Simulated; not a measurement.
C9H10O2Ru⁻, that is RuCp(CO)2Et with one electron more. Charge -1, multiplicity 2. Geometry PBE-D4/def2-SVP, that of the neutral singlet; atoms count from 1.

Cartesian coordinates in Å:
```
Ru 0.529 0.485 0.179
C -1.745 0.352 -0.181
C -1.119 0.771 -1.396
C -0.494 2.052 -1.151
C -0.727 2.402 0.212
C -1.499 1.341 0.822
H -2.297 -0.584 -0.035
H -1.138 0.234 -2.352
H 0.054 2.652 -1.887
H -0.389 3.318 0.710
H -1.862 1.318 1.856
C 1.605 0.816 1.645
O 2.269 1.068 2.571
C 2.012 0.062 -0.842
O 2.940 -0.180 -1.508
C 0.435 -1.580 0.790
C 0.162 -2.559 -0.346
H -0.376 -1.608 1.548
H 1.368 -1.863 1.316
H 0.040 -3.596 0.040
H -0.762 -2.314 -0.910
H 0.992 -2.585 -1.082
```

In the def2 sets Ru takes a core potential; there is no spin–orbit coupling. Single mean-field runs in def2-TZVP are fitted with def2-universal-jkfit. The highest occupied level of the charge -1 doublet lies above zero (up to 2.10 eV). By energy differences it is unbound by 0.61 eV (vertical, against the charge 0 singlet, at PBE0-D4/def2-TZVP) and held by the finite basis.

Q: Estimate the Mulliken populations from the PBE0/def2-TZVP orbitals of the program.

A: 
```
atom  charge (e)  spin (α − β)  d electrons
 Ru1        0.36          0.58         6.57
  C2       -0.16         -0.03            –
  C3       -0.19          0.04            –
  C4       -0.18          0.01            –
  C5       -0.18          0.02            –
  C6       -0.20          0.04            –
  H7        0.10          0.00            –
  H8        0.11          0.00            –
  H9        0.10          0.00            –
 H10        0.10          0.00            –
 H11        0.10          0.00            –
 C12       -0.09          0.15            –
 O13       -0.25          0.04            –
 C14       -0.09          0.14            –
 O15       -0.25          0.04            –
 C16       -0.41         -0.03            –
 C17       -0.33          0.00            –
 H18        0.09          0.00            –
 H19        0.09          0.00            –
 H20        0.06          0.00            –
 H21        0.09          0.00            –
 H22        0.12          0.00            –
```
Mulliken values depend strongly on the basis.

Q: Where does the spin sit?

A: Summed by element: Ru 0.58, C 0.34, H 0.00, O 0.08, of 1 unpaired in all. Largest on single atoms: Ru1 0.58, C12 0.15, C14 0.14.

Q: And the Mayer bond orders between heavy atoms (over 0.3)?

A: Ru1–C12 1.37 (1.85 Å); Ru1–C14 1.40 (1.85 Å); Ru1–C16 0.79 (2.16 Å); C2–C3 1.31 (1.43 Å); C2–C6 1.31 (1.43 Å); C3–C4 1.30 (1.45 Å); C4–C5 1.29 (1.43 Å); C5–C6 1.30 (1.45 Å); C12–O13 2.04 (1.17 Å); C14–O15 2.03 (1.17 Å); C16–C17 1.00 (1.52 Å).
